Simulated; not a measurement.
Species: Pu3+. Configuration: [Xe] 4f14 5d10 5f5 6p6 7s2 (not the ground configuration). Method: Dirac Kohn-Sham, PBE, spin-unpolarised, spherical densities, finite nucleus; open shells are shared between the two j in proportion to 2j + 1; Fermi nuclear charge, rms radius 5.8948 fm; computed with a radial shooting solver on a logarithmic mesh with Libxc functionals.

Normalised radial functions P(r) = r R(r) (large component), r in bohr:

```
   r/bohr * 5d5/2, o 6s1/2 (the largest magnitude, 1.27, reaches the edge; | marks zero, & curves that meet)
0.0008526                             *o
0.0009926                             * o
 0.001165                             * o
 0.001356                             * o
 0.001591                             * o
 0.001853                             * o
 0.002157                             * o
 0.002531                             *  o
 0.002946                             *  o
  0.00343                             *  o
 0.004025                             *  o
 0.004686                             *  o
 0.005455                             *  o
 0.006402                             *  o
 0.007453                             *  o
 0.008746                             * o
  0.01018                             * o
  0.01185                             *o
  0.01391                             o*
  0.01619                            o|*
  0.01885                           o |*
  0.02212                          o  | *
  0.02575                          o  | *
  0.02998                         o   |  *
  0.03518                         o   |   *
  0.04096                         o   |    *
  0.04806                          o  |      *
  0.05596                            o|       *
  0.06514                             |o       *
  0.07644                             |  o      *
  0.08899                             |    o     *
   0.1036                             |     o   *
   0.1216                             |    o *
   0.1415                             |  &
   0.1661                          * o|
   0.1934                     * o     |
   0.2251                *    o       |
   0.2642              *      o       |
   0.3075               *        o    |
    0.358                     *       |o
   0.4201                             *       o
   0.4891                             |         * o
   0.5694                             |           o      *
   0.6682                             |     o                  *
   0.7779                           o |                          *
   0.9128                 o           |                        *
    1.063          o                  |                   *
    1.237       o                     |             *
    1.452        o                    |        *
     1.69            o                |    *
    1.968                 o           | *
    2.309                      o      |*
    2.688                          o  *
    3.129                            o*
    3.672                             &
    4.275                             &
    5.017                             &
     5.84                             &
    6.799                             &
    7.979                             &
    9.289                             &
```

5d5/2: eigenvalue -141.11 eV, 2 radial nodes at r = 0.154, 0.418 bohr, <r> = 0.851 bohr, 90 % of the charge inside 1.24 bohr. 6s1/2 (empty): eigenvalue -84.675 eV, 5 radial nodes at r = 0.0148, 0.0613, 0.158, 0.346, 0.747 bohr, <r> = 1.38 bohr, 90 % of the charge inside 1.94 bohr.

Time and hardware: the calculation behind this took 0.21 s on one thread (processor not recorded).
